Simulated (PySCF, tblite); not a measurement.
Isomers of C3H10Cl2OSi2, one GFN2-xTB conformer each. Single-point energies are computed at PBE0/pcSseg-1 (PySCF, gas phase, no added dispersion term), electronic only.

Question: Rank them by PBE0/pcSseg-1 energy, lowest first (kcal/mol).
A. `[CH3:1][O:2][Si@H:3]([CH2:4][Cl:5])[SiH2:6][CH2:7][Cl:8]` with C1–O2–Si3–C4 71°, O2–Si3–C4–Cl5 -176°, O2–Si3–Si6–C7 -154°, Si3–Si6–C7–Cl8 60°
B. `[CH3:1][O:2][CH2:3][SiH2:4][SiH2:5][CH:6]([Cl:7])[Cl:8]` with C1–O2–C3–Si4 172°, O2–C3–Si4–Si5 -23°, C3–Si4–Si5–C6 -170°, Si4–Si5–C6–Cl7 -176°

Answer: A (0.0), B (35.9).

As drawn, the lower has an Si–O bond, which the higher lacks. GFN2-xTB itself gives, in the same order: 0.0, 32.6. Both levels put the same isomer lowest.

Q: Which frontier levels, dipoles and rotational constants go with these structures?

A: 
```
                SMILES  HOMO (eV, PBE0/pcSseg-1)  LUMO (eV)  dipole (D)        A, B, C (MHz)
CO[Si@H](CCl)[SiH2]CCl                     -7.78      -0.78        3.39  996.0, 666.0, 474.4
COC[SiH2][SiH2]C(Cl)Cl                     -7.68      -0.34        4.50   1645, 483.5, 396.9
```

Q: What happens when harmonic zero-point energies from GFN2-xTB frequencies are added?

A: 
| SMILES | ZPE (kcal/mol) | electronic (kcal/mol) | with ZPE (kcal/mol) |
| --- | --- | --- | --- |
| CO[Si@H](CCl)[SiH2]CCl | 76.2 | 0.0 | 0.0 |
| COC[SiH2][SiH2]C(Cl)Cl | 74.6 | 35.9 | 34.3 |

The zero-point energies span 1.6 kcal/mol. The order is unchanged.

Wall time of the runs with 18 atoms in the input: PBE0/pcSseg-1 NMR shielding in PySCF (2 runs), 82 to 92 s each. They ran on one thread of Arm Neoverse N1. The hosts were shared with other jobs, which can slow a run.
